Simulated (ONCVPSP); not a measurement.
Transferability test, ONCV potential for Ag

* Element: Ag (Z = 47)
* Generator: ONCVPSP 4.0.1
* Type: optimised norm-conserving Vanderbilt (ONCV)
* Functional: PBE
* Relativity: scalar-relativistic
* Frozen core: [Ar] 3d10
* Valence charge: 19
* Reference configuration: 4s2 4p6 4d10 5s0.75 5p0.25
* Partial waves: 4s+5s: rc 1.25 bohr, ncon 4, nbas 7, qcut 9.2 1/bohr, 2 projectors; 4p+5p: rc 1.75 bohr, ncon 3, nbas 7, qcut 9.3 1/bohr, 3 projectors, debl 4 Ha; 4d: rc 1.20 bohr, ncon 5, nbas 8, qcut 7.6 1/bohr, 2 projectors, debl 1.9 Ha; f scattering state at 0.09 Ha: rc 1.85 bohr, ncon 4, nbas 8, qcut 6.7 1/bohr, 2 projectors, debl 0.9 Ha
* Local potential: polynomial inside 0.90 bohr (lpopt 2, dvloc0 3 Ha)
* Core correction: Teter function, fcfact 2.25, rcfact 1.35

Energies are relative to the spin-unpolarised reference configuration 4s2 4p6 4d10 5s0.75 5p0.25; without spin polarisation the order of configurations can differ from experiment. Not all tests gave a result: 1 of 4 tests not solved or not reliable.

| valence configuration | charge | ΔE all-electron (eV) | error AE − PS (meV) |
| --- | --- | --- | --- |
| 4s2 4p6 4d10 5s1 5p0 | 0 | -0.926 | +0.1 |
| 4s2 4p6 4d10 5s0 5p0 | +1 | 6.832 | -1.1 |
| 4s2 4p6 4d10 5s0 5p1 | 0 | 2.941 | -0.4 |

Time and hardware: the ONCVPSP run behind this needed 5.3 s of wall time on one thread (processor not recorded).
